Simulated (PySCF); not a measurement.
**How the electrostatic solvation energy scales with the dielectric constant**

System: CH7GaO3 (SMILES O.[CH3][Ga]([OH])[OH]), singlet, at a GFN2-xTB geometry (such geometries of metal compounds can be far from the true shape). Level: PySCF with HF/6-31G. Sums are taken with unrounded values, so a last digit can differ.

IEF-PCM at a fixed geometry gives E(solvent) - E(gas) = -14.83 kcal/mol in methanol (ε = 32.613). Other solvents: dichloromethane (ε = 8.93), tetrahydrofuran (ε = 7.4257), chloroform (ε = 4.7113).

Task: Estimate the other solvents by scaling with f(ε) = (ε - 1)/(2ε + 1) (Onsager, for a dipole).

Result: f = 0.4774 for methanol; each estimate is -14.83 × f(ε)/0.4774.
| solvent | f(ε) | estimate (kcal/mol) | IEF-PCM run (kcal/mol) |
|---|---|---|---|
| dichloromethane | 0.4205 | -13.06 | -12.92 |
| tetrahydrofuran | 0.4054 | -12.59 | -12.42 |
| chloroform | 0.3561 | -11.06 | -10.81 |
The scaling leaves out higher multipoles, the cavity's shape and the solute's polarisation. Cavity and dispersion terms are in neither column.
